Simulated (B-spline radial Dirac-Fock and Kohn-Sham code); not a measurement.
**Auger decay of the 4p3/2 hole in Cf⁶⁺**

System: Cf⁶⁺, 1s2 2s2 2p6 3s2 3p6 3d10 4s2 4p6 4d10 4f14 5s2 5p6 5d10 5f6 6s2 6p6.

Input file task.json (cfg lists n, l and occupation; rrms is the nuclear radius in fm):

```json
{"items": [{
  "Z": 98,
  "q": 6,
  "cfg": [[1, 0, 2], [2, 0, 2], [2, 1, 6], [3, 0, 2], [3, 1, 6], [3, 2, 10], [4, 0, 2], [4, 1, 6], [4, 2, 10], [4, 3, 14], [5, 0, 2], [5, 1, 6], [5, 2, 10], [5, 3, 6], [6, 0, 2], [6, 1, 6]],
  "A": 251,
  "rrms": 5.8435,
  "do": ["binding", "quiet", "decay"],
  "holes": ["K", "L1", "L2", "L3", "M1", "M2", "M3", "M4", "M5", "N1", "N2", "N3", "N4", "N5", "N6", "N7"]
}]}
```

Launch: `python xray_run.py task.json out`

The computed values come from a radial B-spline solver: independent-particle rates on relativistic LDA orbitals of the hole state (multipoles up to L = 3, Coulomb Auger matrix elements, transition energies from Dirac-Fock). Kinetic energies are configuration averages from the vacuum level; the two-hole energies are estimated from single-hole states.

| transition | kinetic energy (eV) | width (meV) | share (%) |
| --- | --- | --- | --- |
| N3-N4O4 | 40.12 | 210 | 2.7 |
| N3-N4O5 | 52.92 | 310 | 4.0 |
| N3-N5O4 | 99.31 | 1320 | 16.8 |
| N3-N5O5 | 113.2 | 1580 | 20.2 |
| N3-N4P3 | 186.0 | 84.9 | 1.1 |
| N3-N5P1 | 197.1 | 275 | 3.5 |
| N3-N6O1 | 208.2 | 107 | 1.4 |
| N3-N7O1 | 224.1 | 253 | 3.2 |
| N3-N5P2 | 226.7 | 266 | 3.4 |
| N3-N5O6 | 245.3 | 98.9 | 1.3 |
| N3-N5P3 | 245.9 | 254 | 3.2 |
| N3-N5O7 | 247.4 | 126 | 1.6 |
| N3-N7O2 | 304.6 | 189 | 2.4 |
| N3-N6O3 | 375.3 | 548 | 7.0 |
| N3-N7O3 | 391.3 | 665 | 8.5 |
| N3-O1O3 | 498.5 | 52.7 | 0.7 |
| N3-N6O5 | 510.8 | 82.3 | 1.1 |
| N3-N7O5 | 526.9 | 114 | 1.5 |
| N3-O2O3 | 576.5 | 61.3 | 0.8 |
| N3-N6P3 | 643.9 | 69.6 | 0.9 |
| N3-N7P3 | 659.8 | 85.1 | 1.1 |
| N3-O3O3 | 661.2 | 77.1 | 1.0 |
| N3-O3O4 | 782.5 | 96.7 | 1.2 |
| N3-O3O5 | 797.1 | 129 | 1.6 |

Coster-Kronig rates are the weakest part of this model and often come out 1.5 to 2.5 times too large. The listed channels hold 90 % of the non-radiative rate. Summed by principal shells, of 7.83 eV in all: NNO 74.8 %, NNP 15.5 %, NOO 7.4 %, NOP 1.5 %, NNN 0.8 %.
